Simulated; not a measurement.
Reaction (formal exchange of groups at the Si–Cl bond): `CO[SiH](F)Cl` + SiH₄ → `CO[SiH](F)[SiH3]` + HCl

Calculated with an electronic-structure code (gas phase, PBE0-D4/def2-TZVP geometries, no zero-point term in ΔE). CBS: MP2 limit from def2 TZ/QZ plus the TZ coupled-cluster correction, frozen cores. This one scheme is used for every species. DFT in def2-TZVPP. One conformer a species, not always the lowest.

```
             level  ΔE (kcal/mol)  difference from CCSD(T)/CBS
            B97M-V           29.3                         -0.1
           PBE0-D4           27.2                         -2.2
      CAM-B3LYP-D4           29.7                          0.3
          PBE-QIDH           29.7                          0.3
             BHLYP           31.1                          1.7
     HF/def2-QZVPP           33.4                          4.0
    MP2/def2-QZVPP           31.7                          2.3
SCS-MP2/def2-QZVPP           31.5                          2.1
      HF/CBS(def2)           33.4                          4.0
    CCSD/CBS(def2)           29.7                          0.3
       CCSD(T)/CBS           29.4                            0
```

(1) What do rigid-rotor, harmonic-oscillator terms from PBE0-D4/def2-TZVP frequencies (298.15 K, 1 bar) make of the CCSD(T)/CBS value? (Estimate.)

Largest T1 diagnostic among the species: 0.012.

## Answers

(1) The calculation gave: ΔZPE = -1.0 kcal/mol, ΔH = +29.1 kcal/mol, ΔS = 13 J/(mol·K), ΔG = +28.1 kcal/mol.

From PBE to PBE0 (25 % exact exchange), in def2-TZVPP and without D4, ΔE moves by +1.6 kcal/mol. Leaving LDA and LC-ωPBE aside and taking each functional with its dispersion term where it has one, the values, not all of them listed here, spread over 5.1 kcal/mol, from PBE-D4 to ωB97M-V.

CCSD(T)/CBS has its own doubt, a few kJ/mol and more with outer-core shells, so smaller differences from it don't rank the levels.

Wall times of runs on species here (2 to 12 atoms): PBE-D4/def2-TZVPP single point (4 runs), 0.25 to 2.9 s each on 2 to 4 threads; LC-wPBE/def2-TZVPP single point (2 runs), 1.1 to 3.1 s each on 4 threads; CCSD(T)/def2-QZVPP single point (2 runs), 0.95 to 12 s each on 2 threads; PBE0-D4/def2-TZVP vibrational analysis (4 runs), 1.5 s to 2.8 min each on 2 to 4 threads. They ran on Arm Neoverse V1 or Intel Xeon 6975P-C (where recorded). Some hosts were shared with other jobs. The program was a development build.
